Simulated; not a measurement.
`[CH3][Mg][NH2]` + silanol → `[CH3][Mg][O][SiH3]` + NH₃  (ligand exchange at a Mg–N bond)

Isolated molecules relaxed with PBE0-D4/def2-TZVP; ΔE leaves out vibrations. CBS: MP2 limit from def2 TZ/QZ plus the TZ coupled-cluster correction, frozen cores. This one scheme is used for every species. DFT in def2-TZVPP. For Mg outer-core shells are correlated without core-valence functions, which leaves a few kJ/mol of doubt a bond. Each species was taken in one conformer, which may not be the lowest.

| level | ΔE (eV) |
| --- | --- |
| B2PLYP | -1.09 |
| CCSD(T)/def2-SVP | -1.23 |

(1) What does CCSD(T)/CBS give? (An estimate is asked.)

Largest T1 diagnostic among the species: 0.011.

## Answers

(1) The calculation gave: -1.13 eV. The listed levels differ from it by 0.04, -0.10 eV.

Leaving LDA and LC-ωPBE aside and taking each functional with its dispersion term where it has one, the values, not all of them listed here, spread over 0.11 eV, from B97M-V to PBE-D4. From PBE to PBE0 (25 % exact exchange), in def2-TZVPP and without D4, ΔE moves by −0.04 eV. In def2-TZVPP, CCSD(T) changes the Hartree–Fock value by +0.07 eV (the triples alone add +0.01 eV) and MP2 changes it by +0.06 eV.

CCSD(T)/CBS has its own doubt, a few kJ/mol and more with outer-core shells, so smaller differences from it don't rank the levels.

Wall-clock times of runs on species here (4 to 10 atoms): LC-wPBE/def2-TZVPP single point, 0.75 s; PBE-D4/def2-TZVPP single point (4 runs), 1.1 to 3.2 s each; PBE0-D4/def2-TZVP relaxation (4 runs), 2.4 to 16 s each; PBE0-D4/def2-TZVP vibrational analysis (4 runs), 7.5 s to 2.2 min each. They ran on 2 threads of AMD EPYC 7R13 (where recorded). Some hosts were shared with other jobs. The program was a development build.
